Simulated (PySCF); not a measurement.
C5H14AlN (SMILES C[CH2][Al]([CH3])[N](C)C), singlet, at a GFN2-xTB geometry (such geometries of metal compounds can be far from the true shape), atoms displaced at random by about 0.03 Å a coordinate; HF/STO-3G, gradient by finite differences in PySCF.

PySCF was given this input:
```python
from pyscf import gto, scf

mol = gto.Mole()
mol.atom = '''
    Al   -0.137273   -0.372504    0.055635
    C    -0.901296   -1.729911    1.373284
    H    -0.958388   -2.683875    0.880979
    H    -1.821019   -1.399338    1.751792
    H    -0.207766   -1.824094    2.175408
    C     0.292349   -0.766548   -1.820820
    C    -0.001860   -2.233721   -2.261495
    H     1.316033   -0.588493   -2.066534
    H    -0.285277   -0.065499   -2.497353
    H    -0.979824   -2.479340   -2.070327
    H     0.581066   -2.939657   -1.568095
    H     0.233061   -2.449743   -3.296801
    N     0.179722    1.357748    0.673914
    C    -0.039069    1.735881    1.982872
    C     0.670548    2.363096   -0.201514
    H     0.848972    2.176639    2.497122
    H    -0.810151    2.582048    2.031289
    H    -0.477148    0.936397    2.629284
    H    -0.001446    3.198980   -0.261131
    H     1.573977    2.746908    0.276085
    H     0.848627    2.023773   -1.154559
'''
mol.basis = 'sto-3g'
mol.charge = 0
mol.spin = 0
mol.verbose = 4
mol.build()

mf = scf.RHF(mol)
mf.conv_tol = 1e-11
mf.kernel()
scan, done = mf.as_scanner(), []
scan.scf_summary = {}
def energy(d):
    c = mol.atom_coords()
    c[3, 0] += d
    e = scan(mol.set_geom_(c, unit='Bohr', inplace=False))
    done.append(scan.converged)
    return e
h = 1e-3
fd = (energy(h) - energy(-h)) / (2 * h)
print('dE/dx =', fd)
```

The log (banner, timings and long lists left out):

```
PySCF version 2.14.0

[INPUT] verbose = 4
[INPUT] num. atoms = 21
[INPUT] num. electrons = 64
[INPUT] charge = 0
[INPUT] spin (= nelec alpha-beta = 2S) = 0
[INPUT] symmetry False subgroup None
[INPUT] Mole.unit = angstrom
[INPUT] Symbol           X                Y                Z      unit          X                Y                Z       unit  Magmom
[...]
nuclear repulsion = 366.215912400595
number of shells = 37
number of NR pGTOs = 159
number of NR cGTOs = 53
basis = sto-3g
ecp = {}

******** <class 'pyscf.scf.hf.RHF'> ********
method = RHF
initial guess = minao
damping factor = 0
level_shift factor = 0
DIIS = <class 'pyscf.scf.diis.CDIIS'>
diis_start_cycle = 1
diis_space = 8
diis_damp = 0
SCF conv_tol = 1e-11
SCF conv_tol_grad = None
SCF max_cycles = 50
direct_scf = True
direct_scf_tol = 1e-13
Set gradient conv threshold to 3.16228e-06
Initial guess from minao.
init E= -488.71865370567
[...]
cycle= 1 E= -487.910675947587  delta_E= 0.808  |g|= 0.422  |ddm|= 5.23
[...]
cycle= 2 E= -487.973579184588  delta_E= -0.0629  |g|= 0.129  |ddm|= 0.765
[...]
cycle= 3 E= -487.979590802631  delta_E= -0.00601  |g|= 0.0336  |ddm|= 0.214
[...]
cycle= 4 E= -487.980128914426  delta_E= -0.000538  |g|= 0.00372  |ddm|= 0.0745
[...]
cycle= 5 E= -487.980136876284  delta_E= -7.96e-06  |g|= 0.00113  |ddm|= 0.00807
[...]
cycle= 6 E= -487.980137861039  delta_E= -9.85e-07  |g|= 0.00027  |ddm|= 0.00309
[...]
cycle= 7 E= -487.980137932608  delta_E= -7.16e-08  |g|= 6.3e-05  |ddm|= 0.000897
[...]
cycle= 8 E= -487.980137936725  delta_E= -4.12e-09  |g|= 1.26e-05  |ddm|= 0.000231
[...]
cycle= 9 E= -487.980137936854  delta_E= -1.29e-10  |g|= 2.69e-06  |ddm|= 3.92e-05
[...]
cycle= 10 E= -487.980137936856  delta_E= -1.71e-12  |g|= 5.26e-07  |ddm|= 6.76e-06
[...]
Extra cycle  E= -487.980137936856  delta_E= -5.68e-13  |g|= 2.01e-07  |ddm|= 1.1e-06
converged SCF energy = -487.980137936856
Create scanner for <class 'pyscf.scf.hf.RHF'>

WARN: Mole.unit (angstrom) is changed to Bohr

New geometry
   1 Al    -0.137273000000  -0.372504000000   0.055635000000 AA   -0.259408374297  -0.703930540305   0.105134912940 Bohr
   2 C     -0.901296000000  -1.729911000000   1.373284000000 AA   -1.703202597166  -3.269058009872   2.595130651247 Bohr
   3 H     -0.958388000000  -2.683875000000   0.880979000000 AA   -1.811090841070  -5.071788702567   1.664809031493 Bohr
   4 H     -1.820489822789  -1.399338000000   1.751792000000 AA   -3.440227177629  -2.644365575697   3.310407107204 Bohr
   5 H     -0.207766000000  -1.824094000000   2.175408000000 AA   -0.392620837996  -3.447038085462   4.110925329188 Bohr
   6 C      0.292349000000  -0.766548000000  -1.820820000000 AA    0.552459542790  -1.448565781333  -3.440851122131 Bohr
   7 C     -0.001860000000  -2.233721000000  -2.261495000000 AA   -0.003514890592  -4.221120928690  -4.273606182073 Bohr
   8 H      1.316033000000  -0.588493000000  -2.066534000000 AA    2.486941940890  -1.112090596224  -3.905183287102 Bohr
   9 H     -0.285277000000  -0.065499000000  -2.497353000000 AA   -0.539095399638  -0.123775171433  -4.719313206361 Bohr
  10 H     -0.979824000000  -2.479340000000  -2.070327000000 AA   -1.851599010276  -4.685273569679  -3.912351018292 Bohr
  11 H      0.581066000000  -2.939657000000  -1.568095000000 AA    1.098055600297  -5.555146630161  -2.963270087300 Bohr
  12 H      0.233061000000  -2.449743000000  -3.296801000000 AA    0.440421460317  -4.629343345570  -6.230050977192 Bohr
  13 N      0.179722000000   1.357748000000   0.673914000000 AA    0.339625358559   2.565771866176   1.273512891510 Bohr
  14 C     -0.039069000000   1.735881000000   1.982872000000 AA   -0.073829709961   3.280339674836   3.747085020069 Bohr
  15 C      0.670548000000   2.363096000000  -0.201514000000 AA    1.267152073375   4.465604246055  -0.380806270266 Bohr
  16 H      0.848972000000   2.176639000000   2.497122000000 AA    1.604324567424   4.113251582047   4.718876679626 Bohr
[...]
[...]
cycle= 3 E= -487.980106726547  delta_E= -1.69e-10  |g|= 4.81e-06  |ddm|= 3.16e-05
[...]
cycle= 4 E= -487.980106726559  delta_E= -1.24e-11  |g|= 8.44e-07  |ddm|= 1.13e-05
[...]
cycle= 5 E= -487.980106726562  delta_E= -3.41e-12  |g|= 2e-07  |ddm|= 1.96e-06
[...]
Extra cycle  E= -487.980106726565  delta_E= -2.84e-12  |g|= 7.76e-08  |ddm|= 4.13e-07
converged SCF energy = -487.980106726565

WARN: Mole.unit (angstrom) is changed to Bohr

New geometry
   1 Al    -0.137273000000  -0.372504000000   0.055635000000 AA   -0.259408374297  -0.703930540305   0.105134912940 Bohr
   2 C     -0.901296000000  -1.729911000000   1.373284000000 AA   -1.703202597166  -3.269058009872   2.595130651247 Bohr
   3 H     -0.958388000000  -2.683875000000   0.880979000000 AA   -1.811090841070  -5.071788702567   1.664809031493 Bohr
   4 H     -1.821548177211  -1.399338000000   1.751792000000 AA   -3.442227177629  -2.644365575697   3.310407107204 Bohr
   5 H     -0.207766000000  -1.824094000000   2.175408000000 AA   -0.392620837996  -3.447038085462   4.110925329188 Bohr
   6 C      0.292349000000  -0.766548000000  -1.820820000000 AA    0.552459542790  -1.448565781333  -3.440851122131 Bohr
   7 C     -0.001860000000  -2.233721000000  -2.261495000000 AA   -0.003514890592  -4.221120928690  -4.273606182073 Bohr
   8 H      1.316033000000  -0.588493000000  -2.066534000000 AA    2.486941940890  -1.112090596224  -3.905183287102 Bohr
   9 H     -0.285277000000  -0.065499000000  -2.497353000000 AA   -0.539095399638  -0.123775171433  -4.719313206361 Bohr
  10 H     -0.979824000000  -2.479340000000  -2.070327000000 AA   -1.851599010276  -4.685273569679  -3.912351018292 Bohr
  11 H      0.581066000000  -2.939657000000  -1.568095000000 AA    1.098055600297  -5.555146630161  -2.963270087300 Bohr
  12 H      0.233061000000  -2.449743000000  -3.296801000000 AA    0.440421460317  -4.629343345570  -6.230050977192 Bohr
  13 N      0.179722000000   1.357748000000   0.673914000000 AA    0.339625358559   2.565771866176   1.273512891510 Bohr
  14 C     -0.039069000000   1.735881000000   1.982872000000 AA   -0.073829709961   3.280339674836   3.747085020069 Bohr
  15 C      0.670548000000   2.363096000000  -0.201514000000 AA    1.267152073375   4.465604246055  -0.380806270266 Bohr
  16 H      0.848972000000   2.176639000000   2.497122000000 AA    1.604324567424   4.113251582047   4.718876679626 Bohr
  17 H     -0.810151000000   2.582048000000   2.031289000000 AA   -1.530963509543   4.879363560481   3.838579889842 Bohr
  18 H     -0.477148000000   0.936397000000   2.629284000000 AA   -0.901679040884   1.769533873864   4.968626663701 Bohr
  19 H     -0.001446000000   3.198980000000  -0.261131000000 AA   -0.002732543976   6.045196077961  -0.493466072634 Bohr
  20 H      1.573977000000   2.746908000000   0.276085000000 AA    2.974385456365   5.190903809377   0.521725037101 Bohr
  21 H      0.848627000000   2.023773000000  -1.154559000000 AA    1.603672611911   3.824376708289  -2.181800304652 Bohr

******** <class 'pyscf.scf.hf.RHF_Scanner'> ********
method = RHF_Scanner
initial guess = minao
damping factor = 0
level_shift factor = 0
DIIS = <class 'pyscf.scf.diis.CDIIS'>
diis_start_cycle = 1
diis_space = 8
diis_damp = 0
SCF conv_tol = 1e-11
SCF conv_tol_grad = None
SCF max_cycles = 50
direct_scf = True
direct_scf_tol = 1e-13
Set gradient conv threshold to 3.16228e-06
init E= -487.979872775564
[...]
cycle= 1 E= -487.98016868512  delta_E= -0.000296  |g|= 0.000158  |ddm|= 0.000668
[...]
cycle= 2 E= -487.980168695951  delta_E= -1.08e-08  |g|= 4.56e-05  |ddm|= 0.000295
[...]
cycle= 3 E= -487.980168696633  delta_E= -6.83e-10  |g|= 9.6e-06  |ddm|= 6.32e-05
[...]
cycle= 4 E= -487.98016869669  delta_E= -5.7e-11  |g|= 1.68e-06  |ddm|= 2.26e-05
[...]
cycle= 5 E= -487.980168696692  delta_E= -1.71e-12  |g|= 3.99e-07  |ddm|= 3.9e-06
[...]
Extra cycle  E= -487.980168696693  delta_E= -4.55e-13  |g|= 1.55e-07  |ddm|= 8.23e-07
converged SCF energy = -487.980168696693
dE/dx = 0.03098506363130582
```
